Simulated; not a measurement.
Consider the substitution at a C–B bond: `BC[SiH2]CC` + H₂S → `CC[SiH2]CS` + BH₃.

Isolated molecules relaxed with PBE0-D4/def2-TZVP; ΔE leaves out vibrations. CCSD(T)/CBS is the MP2 limit (def2-TZVPP, def2-QZVPP) plus CCSD(T) − MP2 in def2-TZVPP, frozen cores. This one scheme is used for every species. Functionals use def2-TZVPP. B3LYP here is the variant with VWN-RPA as its local correlation; programs differ in this. Each species was taken in one conformer, which may not be the lowest.

Problem. Is it downhill or uphill in electronic energy at CCSD(T)/CBS, and by how much? (Estimate.)

Solution. The program gave: Uphill: ΔE = +84.2 kJ/mol.

Problem. What do these levels give: PBE-D4, PBE0, B3LYP, MP2/def2-TZVPP, CCSD(T)/def2-TZVPP, HF/CBS(def2)? (Estimate.)

Solution. The program gave: PBE-D4 90.8, PBE0 91.4, B3LYP 88.0, MP2/def2-TZVPP 84.0, CCSD(T)/def2-TZVPP 85.4, HF/CBS(def2) 77.8 kJ/mol.

Largest T1 diagnostic among the species: 0.010.

The D4 term adds −3.8 kJ/mol with B3LYP and −2.0 kJ/mol with PBE0; it sums over pairs of atoms, weighted by their polarisabilities, and B3LYP, whose exchange is more repulsive, gets the larger term. In def2-TZVPP, CCSD(T) changes the Hartree–Fock value by +7.8 kJ/mol (the triples alone add −0.1 kJ/mol) and MP2 changes it by +6.5 kJ/mol.

Wall times of runs on species here: MP2/def2-QZVPP single point (2 runs), 4.2 to 49 s each. They ran on 2 to 4 threads of AMD EPYC 7R13 or Arm Neoverse V1, plus one NVIDIA H100 GPU for one of the runs. Shared hosts and GPUs; development build.
